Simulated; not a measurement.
Gas-phase electronic energies from the program, PBE0-D4/def2-TZVP geometries. CCSD(T)/CBS adds triple-zeta CCSD(T) − MP2 to the extrapolated MP2 energy (def2 sets, frozen cores). DFT in def2-TZVPP. For Se outer-core shells are correlated without core-valence functions, which leaves a few kJ/mol of doubt a bond. Scalar relativity is left out up to krypton. Each species was taken in one conformer, which may not be the lowest.

`FC(F)(F)OB(Cl)Cl` + H₂Se → `ClB(Cl)[SeH]` + `OC(F)(F)F`  (ligand exchange at a B–O bond)

`FC(F)(F)OB(Cl)Cl`:

Z-matrix (Å, degrees):
```
C
F 1 1.321
F 1 1.328 2 108.5
F 1 1.328 2 108.5 3 117.7
O 1 1.357 2 107.9 3 -121.2
B 5 1.364 1 127.0 2 -180.0
Cl 6 1.739 5 123.5 1 -0.0
Cl 6 1.738 5 115.9 1 -180.0
```

H₂Se:

```xyz
3

Se   -0.166   -0.464   -0.474
H    -0.573    0.919   -0.205
H     0.740   -0.454    0.679
```

`ClB(Cl)[SeH]`:

Z-matrix (Å, degrees):
```
B
Cl 1 1.744
Se 1 1.927 2 122.8
Cl 1 1.746 2 119.8 3 -180.0
H 3 1.468 1 95.0 2 0.0
```

`OC(F)(F)F`:

```xyz
6

O     0.231   -0.984    0.412
C    -0.229    0.169   -0.097
F     0.036    1.215    0.697
F    -1.537    0.071   -0.243
F     0.314    0.449   -1.290
H     1.186   -0.920    0.521
```

| species | BLYP-D4 energy (Eh) |
| --- | --- |
| `FC(F)(F)OB(Cl)Cl` | -1358.43148 |
| H₂Se | -2402.78445 |
| `ClB(Cl)[SeH]` | -3347.57713 |
| `OC(F)(F)F` | -413.62481 |

Problem. Work out ΔE.

Solution. ΔE = (-3347.57713) + (-413.62481) − (-1358.43148) − (-2402.78445) = 0.01399 Eh = +36.7 kJ/mol. CCSD(T)/CBS gives +31.7 kJ/mol.

Problem. What do rigid-rotor, harmonic-oscillator terms from PBE0-D4/def2-TZVP frequencies (298.15 K, 1 bar) make of the CCSD(T)/CBS value? (Best estimate.)

Solution. The program gave: ΔZPE = +10.6 kJ/mol, ΔH = +40.0 kJ/mol, ΔS = 17 J/(mol·K), ΔG = +34.9 kJ/mol.

Largest T1 diagnostic among the species: 0.012.

Leaving LDA and LC-ωPBE aside and taking each functional with its dispersion term where it has one, the values, not all of them listed here, spread over 21.0 kJ/mol, from PBE-D4 to CAM-B3LYP-D4. LDA lies +9.6 kJ/mol from PBE without D4. At CCSD(T), def2-SVP lies +19.0 kJ/mol from the extrapolated value and def2-TZVPP +4.3 kJ/mol.

Wall-clock times of runs on species here (3 to 8 atoms): PBE-D4/def2-TZVPP single point (4 runs), 0.8 to 3.7 s each; PBE0-D4/def2-TZVPP single point (4 runs), 0.56 to 5.5 s each; BLYP-D4/def2-TZVPP single point (4 runs), 0.5 s to 2.4 min each; CCSD(T)/def2-SVP single point (4 runs), 0.51 to 18 s each; PBE0-D4/def2-TZVP relaxation (4 runs), 3.7 to 50 s each; PBE0-D4/def2-TZVP vibrational analysis (4 runs), 4.5 s to 4.4 min each. They ran on 2 to 4 threads of AMD EPYC 7R13 or Arm Neoverse V1 (where recorded). Some hosts were shared with other jobs. The program was a development build.
